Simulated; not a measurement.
Z-matrix (Å, degrees):
```
B
N 1 1.4636
H 2 1.0092 1 139.55
B 2 1.3764 3 140.98 1 -141.88
H 1 1.1810 2 128.65 3 41.09
B 4 1.6055 2 113.07 3 125.91
```
Charge 0, multiplicity 1.

Calculation: frozen-core CCSD(T)/cc-pVTZ // B3LYP-D3(BJ)/def2-TZVP run with an electronic-structure code.

```json
{
 "HF energy": "-129.53855 Ha",
 "MP2 correlation energy": "-0.48170 Ha"
}
```

Problem. Estimate the CCSD correlation energy, the (T) correction, the total energy and the T1 diagnostic.

Solution. 
- CCSD correlation energy: -0.50977 Ha
- (T) correction: -0.03079 Ha
- CCSD(T) total energy: -130.07910 Ha
- T1 diagnostic: 0.033
